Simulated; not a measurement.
A set of 12 reactions (hydrogen abstraction), with CCSD(T)/CBS values in kJ/mol:

```csv
reaction,ΔE
`[SiH3][SiH2][SiH3]` + F• → `[SiH3][SiH][SiH3]`• + H–F,-214.3
`O[SiH3]` + `[CH3]`• → `O[SiH2]`• + CH₄,-60.5
`C[Si](O)(F)F` + `[SiH3]`• → `[CH2][Si](O)(F)F`• + SiH₄,54.2
`[SiH3][SiH2][SiH3]` + `F[C](F)F`• → `[SiH3][SiH][SiH3]`• + `FC(F)F`,-97.3
`C[Si](O)(F)F` + `[CH3]`• → `[CH2][Si](O)(F)F`• + CH₄,-11.2
CH₃OH + Cl• → `C[O]`• + HCl,27.2
`[OH][GaH][OH]` + `[OH]`• → `[OH][Ga][OH]`• + H₂O,-161.7
`[SiH3][SiH2][SiH3]` + Cl• → `[SiH3][SiH][SiH3]`• + HCl,-68.9
`[NH2][SnH2][F]` + `[OH]`• → `[NH2][SnH][F]`• + H₂O,-196.0
`[SiH3][SiH2][SiH3]` + `[OH]`• → `[SiH2][SiH2][SiH3]`• + H₂O,-135.9
`C=[CH][SnH3]` + `[SiH3]`• → `C=[CH][SnH2]`• + SiH₄,-67.4
`[OH][GaH][OH]` + H• → `[OH][Ga][OH]`• + H₂,-92.8
```

Calculated with an electronic-structure code (gas phase, PBE0-D4/def2-TZVP geometries, no zero-point term in ΔE). CCSD(T)/CBS is the MP2 limit (def2-TZVPP, def2-QZVPP) plus CCSD(T) − MP2 in def2-TZVPP, frozen cores. This one scheme is used for every species, atoms too. DFT in def2-TZVPP. B3LYP here is the variant with VWN-RPA as its local correlation; programs differ in this. Open shells (•) are unrestricted, without spin–orbit coupling. Spin–orbit coupling would lower the free atoms: a little for Cl, F. def2 core potentials past Kr. For Ga, Sn outer-core shells are correlated without core-valence functions, so the limit isn't a true one: a few kJ/mol of doubt a bond, and 10 to 20 or more in all where bonds break to atoms. Scalar relativity is left out up to krypton. Each species was taken in one conformer, which may not be the lowest.

(1) Give the mean, mean absolute and largest difference (level minus CCSD(T)/CBS, kJ/mol) for: PBE-D4, r2SCAN-D4, B2PLYP, PBE, B3LYP, HF/def2-TZVPP, MP2/def2-TZVPP, SCS-MP2/def2-TZVPP, CCSD/def2-TZVPP, CCSD(T)/def2-TZVPP, HF/def2-QZVPP, MP2/def2-QZVPP, HF/CBS(def2), MP2/CBS(def2). (An estimate is asked.)

The largest T1 diagnostic in the set is 0.023, for `C=[CH][SnH2]`• (customary mark 0.045).

CCSD(T)/CBS is a level of theory with its own doubt, and the functionals carry their triple-zeta basis error, so these figures describe this set and don't rank the functionals.

## Answers

(1) The calculation gave: 
| level | mean | mean absolute | largest |
| --- | --- | --- | --- |
| PBE-D4 | -12.2 | 15.4 | -28.5 |
| r2SCAN-D4 | -5.1 | 7.4 | -29.1 |
| B2PLYP | -0.9 | 5.1 | -11.9 |
| PBE | -12.7 | 15.8 | -29.3 |
| B3LYP | -3.3 | 8.4 | -22.7 |
| HF/def2-TZVPP | 33.5 | 42.8 | 107.3 |
| MP2/def2-TZVPP | -2.8 | 10.5 | -21.0 |
| SCS-MP2/def2-TZVPP | 3.7 | 4.5 | 15.1 |
| CCSD/def2-TZVPP | 6.2 | 7.2 | 18.7 |
| CCSD(T)/def2-TZVPP | 3.4 | 4.0 | 12.1 |
| HF/def2-QZVPP | 33.0 | 42.4 | 106.0 |
| MP2/def2-QZVPP | -4.9 | 12.7 | -24.4 |
| HF/CBS(def2) | 32.9 | 42.4 | 105.9 |
| MP2/CBS(def2) | -6.2 | 14.2 | -27.0 |

Wall-clock times of runs on species here (2 to 11 atoms): PBE-D4/def2-TZVPP single point (26 runs), 0.1 to 3.2 s each on 2 to 4 threads; PBE0-D4/def2-TZVPP single point (26 runs), 0.05 to 3.8 s each on 2 to 4 threads; CCSD(T)/def2-TZVPP single point (26 runs), 0.1 s to 5 min each on 2 to 4 threads, plus one NVIDIA H100 GPU for one of the runs; PBE0-D4/def2-TZVP relaxation (26 runs), 0.15 s to 2.5 min each on 2 to 4 threads; MP2/def2-QZVPP single point (13 runs), 4.3 to 18 s each on 2 to 4 threads; PBE0-D4/def2-TZVP vibrational analysis (25 runs), 0.15 s to 1.7 min each on 2 to 4 threads. They ran on various AMD EPYC, Arm Neoverse and Intel Xeon processors (where recorded). Some hosts and some GPUs were shared, and the program was a development build.
